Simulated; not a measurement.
A set of 12 reactions (ligand exchange), with CCSD(T)/CBS values in kJ/mol:

| reaction | ΔE |
| --- | --- |
| `O[SiH2][SiH2]O[SiH3]` + `O=C([SiH3])S` → `O=C([SiH3])S[SiH3]` + `O[SiH2][SiH2]O` | 40.2 |
| `O[SiH](O)N[SiH](O)Cl` + `CNC` → `CN(C)[SiH](O)O` + `N[SiH](O)Cl` | 14.1 |
| `[F][Sn]([F])([F])[SH]` + `CNC` → `C[N](C)[Sn]([F])([F])[F]` + H₂S | 50.9 |
| `BC(C)=O` + `C=CCN[SiH3]` → `BN([SiH3])CC=C` + `CC=O` | -145.9 |
| `C[SiH](C)[SiH2]Cl` + `BNCC` → `BN(CC)[SiH2]Cl` + `C[SiH2]C` | -49.6 |
| `[F][Sn]([F])([F])[O][SiH3]` + `[SiH3]S[SiH2]S` → `[SiH3]S[SiH2]S[SiH3]` + `[OH][Sn]([F])([F])[F]` | 28.1 |
| `P[SiH2][GaH2]` + `N=CF` → `F/C=N/P` + `[SiH3][GaH2]` | 53.2 |
| `C#[C][GeH2][NH2]` + `N[SiH](O)Cl` → `[NH2][GeH2][O][SiH](N)Cl` + `C#C` | -40.5 |
| `[CH3][SnH]([CH3])[AlH2]` + `NCS` → `[AlH2][NH]CS` + `[CH3][SnH2][CH3]` | -68.6 |
| `[CH3][GeH]([F])[Br]` + `CC(C)(C)N` → `[CH3][GeH]([F])[NH]C(C)(C)C` + HBr | 61.3 |
| `O[SiH](O)N[SiH](O)Cl` + `N[Si](F)(F)F` → `O[SiH](O)N[Si](F)(F)F` + `N[SiH](O)Cl` | 3.1 |
| `[CH3][InH][CH2]O` + HCl → `[CH3][InH][Cl]` + CH₃OH | -179.9 |

Isolated molecules relaxed with PBE0-D4/def2-TZVP; ΔE leaves out vibrations. CBS: MP2 limit from def2 TZ/QZ plus the TZ coupled-cluster correction, frozen cores. This one scheme is used for every species. Functionals use def2-TZVPP. def2 core potentials past Kr. For Br, Ga, Ge, In, Sn outer-core shells are correlated without core-valence functions, which leaves a few kJ/mol of doubt a bond. Scalar relativity is left out up to krypton. Each species was taken in one conformer, which may not be the lowest. Close contacts that the SMILES don't draw, and that count in the energies: O···B 1.75 Å in `BC(C)=O`.

Q: Give the mean, mean absolute and largest difference (level minus CCSD(T)/CBS, kJ/mol) for: PBE-D4, r2SCAN-D4, PBE0-D4, ωB97X-V, ωB97M-V, B2PLYP, PBE, r2SCAN, PBE0, HF/def2-TZVPP, CCSD(T)/def2-TZVPP, HF/CBS(def2), MP2/CBS(def2), CCSD/CBS(def2). (An estimate is asked.)

A: the program gave:
| level | mean | mean absolute | largest |
| --- | --- | --- | --- |
| PBE-D4 | 4.3 | 9.4 | 23.6 |
| r2SCAN-D4 | 2.2 | 5.1 | 13.1 |
| PBE0-D4 | 3.6 | 7.2 | 17.3 |
| ωB97X-V | 0.3 | 3.2 | 6.6 |
| ωB97M-V | -0.1 | 3.3 | -7.3 |
| B2PLYP | 1.4 | 4.7 | 9.8 |
| PBE | 6.7 | 10.9 | 25.8 |
| r2SCAN | 2.9 | 5.6 | 14.5 |
| PBE0 | 5.7 | 8.7 | 19.0 |
| HF/def2-TZVPP | 0.9 | 15.0 | -33.2 |
| CCSD(T)/def2-TZVPP | -0.4 | 2.3 | -5.5 |
| HF/CBS(def2) | 1.0 | 16.0 | -33.5 |
| MP2/CBS(def2) | -1.8 | 2.4 | -7.7 |
| CCSD/CBS(def2) | 0.5 | 2.0 | 5.1 |

The largest T1 diagnostic in the set is 0.017, for `BC(C)=O` (customary mark 0.02).

CCSD(T)/CBS is a level of theory with its own doubt, and the functionals carry their triple-zeta basis error, so these figures describe this set and don't rank the functionals.

Wall-clock times of runs on species here (2 to 22 atoms): PBE-D4/def2-TZVPP single point (44 runs), 0.2 to 13 s each on 2 to 8 threads, plus one NVIDIA H100 GPU for 9 of the runs; wB97X-V/def2-TZVPP single point (44 runs), 0.45 to 15 s each on 2 to 8 threads, plus one NVIDIA H100 GPU for 9 of the runs; wB97M-V/def2-TZVPP single point (44 runs), 0.7 to 23 s each on 2 to 8 threads, plus one NVIDIA H100 GPU for 9 of the runs; PBE0-D4/def2-TZVP vibrational analysis (33 runs), 1.5 s to 5.1 min each on 2 to 8 threads, plus one NVIDIA H100 GPU for 2 of the runs. They ran on various AMD EPYC, Arm Neoverse and Intel Xeon processors (where recorded). Some hosts and some GPUs were shared, so the times are rough. The program was a development build.
